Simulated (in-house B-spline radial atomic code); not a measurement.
**Ionising Lr7+ with different functionals**

Computed with a radial B-spline atomic code at the basis-set limit: scalar-relativistic (spin-free X2C) Hamiltonian, Fermi nucleus of rms radius 5.94651 fm, spin-polarised at highest spin, spherical fractional occupations for the functionals, the average over the highest-spin determinants for Hartree-Fock. The ionisation energy is the difference of two self-consistent energies, [Rn] 5f10 → [Rn] 5f9, without Breit or QED terms; ε is the level of the shell that loses the electron (its least bound occupied spin orbital). There is no spin-orbit coupling in this Hamiltonian.

Hybrids are left out here: with spherical fractional occupations of an open shell their exact exchange keeps a self-interaction that integer-occupation calculations don't have.

| method | rung | ΔSCF (eV) | -ε(5f) (eV) |
| --- | --- | --- | --- |
| Hartree-Fock | Hartree-Fock | 120.30 | 123.07 |
| LDA VWN5 | LDA | 124.00 | 113.36 |
| LDA PW92 | LDA | 123.99 | 113.35 |
| LDA exchange-only | LDA | 121.72 | 111.13 |
| PBE | GGA | 123.61 | 112.99 |
| PBEsol | GGA | 123.69 | 113.06 |
| BLYP | GGA | 123.30 | 112.68 |
| RPBE | GGA | 123.56 | 112.94 |
| PW91 | GGA | ? | ? |
| BP86 | GGA | 123.74 | 113.12 |
| AM05 | GGA | 123.78 | 113.14 |
| OLYP | GGA | ? | ? |
| TPSS | meta-GGA | 123.39 | 112.80 |
| SCAN | meta-GGA | 123.34 | 112.79 |
| r2SCAN | meta-GGA | 123.21 | 112.70 |
| M06-L | meta-GGA | 123.19 | 112.66 |
| revTPSS | meta-GGA | 123.46 | 112.86 |

**Question.** What does PW91 give?

**Answer.** ΔSCF 123.71 eV, and -ε(5f) = 113.09 eV.

**Question.** What does OLYP give?

**Answer.** ΔSCF 124.30 eV, and -ε(5f) = 113.65 eV.

**Question.** How do they compare with the NIST value?

**Answer.** NIST lists 121 eV ± 2.1 (tabulated theory, ground level to ground level). Errors run from -0.70 to +3.30 eV; all lie within about twice that uncertainty, so the table can't rank the methods. Hartree-Fock also lacks correlation.

Cost: 17 timed runs behind this took 0.3 to 2.9 s of wall time each (median 0.34 s), on one thread (processor not recorded).
